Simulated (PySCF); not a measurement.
Isomers of C4H8F2Si, one conformer each; single-point electronic energies without zero-point terms and without any empirical dispersion term.

All values: PBE0/pcSseg-1 (PySCF, non-relativistic), each on one gas-phase PBE0-D3(BJ)/def2-SVP geometry that isn't relaxed in the solvent. The solvent is an IEF-PCM continuum (cavity from Bondi-type radii × 1.2). Specific hydrogen bonds and non-electrostatic terms are outside this model.

```json
{"isomer": "`F[C@@H]1C[SiH2][C@@H](F)C1`", "relative energy, gas (kcal/mol)": "0.0", "dipole (D)": "1.77"}
{"isomer": "`F[C@@H]1CC[SiH2][C@@H]1F`", "relative energy, gas (kcal/mol)": "2.3", "dipole (D)": "3.07"}
{"isomer": "`C[C@@]1(C(F)F)C[SiH2]1`", "relative energy, gas (kcal/mol)": "18.0", "dipole (D)": "2.36"}
{"isomer": "`FC(F)C[C@H]1C[SiH2]1`", "relative energy, gas (kcal/mol)": "19.9", "dipole (D)": "2.07"}
```

Task: How do the relative energies look in chloroform (ε = 4.711)?

Result: 
```tsv
isomer	relative energy, solvent (kcal/mol)	E(solvent) − E(gas) (kcal/mol)	dipole in solvent (D)
`F[C@@H]1C[SiH2][C@@H](F)C1`	0.0	-3.1	2.10
`F[C@@H]1CC[SiH2][C@@H]1F`	2.1	-3.2	3.69
`C[C@@]1(C(F)F)C[SiH2]1`	18.5	-2.6	2.76
`FC(F)C[C@H]1C[SiH2]1`	20.4	-2.5	2.36
```

The order is unchanged. Conformers: `[F:1][C@@H:2]1[CH2:3][SiH2:4][C@@H:5]([F:6])[CH2:7]1` with F1–C2–C3–Si4 -158°, C2–C3–Si4–C5 11°, C3–Si4–C5–F6 -98°, Si4–C5–C7–C2 -40°; `[F:1][C@@H:2]1[CH2:3][CH2:4][SiH2:5][C@@H:6]1[F:7]` with F1–C2–C3–C4 -63°, C2–C3–C4–Si5 -31°, C3–C4–Si5–C6 4°, C4–Si5–C6–F7 146°; `[CH3:1][C@@:2]1([CH:3]([F:4])[F:5])[CH2:6][SiH2:7]1` with C1–C2–C3–F4 58°; `[F:1][CH:2]([F:3])[CH2:4][C@H:5]1[CH2:6][SiH2:7]1` with F1–C2–C4–C5 66°, C2–C4–C5–C6 -159°. `F[C@@H]1CC[SiH2][C@@H]1F` gains most from the continuum, and it has the largest gas-phase dipole. The gains span 0.7 kcal/mol, the gas-phase energies 19.9 kcal/mol.

Cost: 8 timed runs behind this (PBE0/pcSseg-1 NMR shielding; inputs of 15 atoms) needed 19 to 32 s of wall time each (median 31 s), on one thread of various Arm Neoverse and Intel Xeon processors. The hosts were shared, so the times are rough.
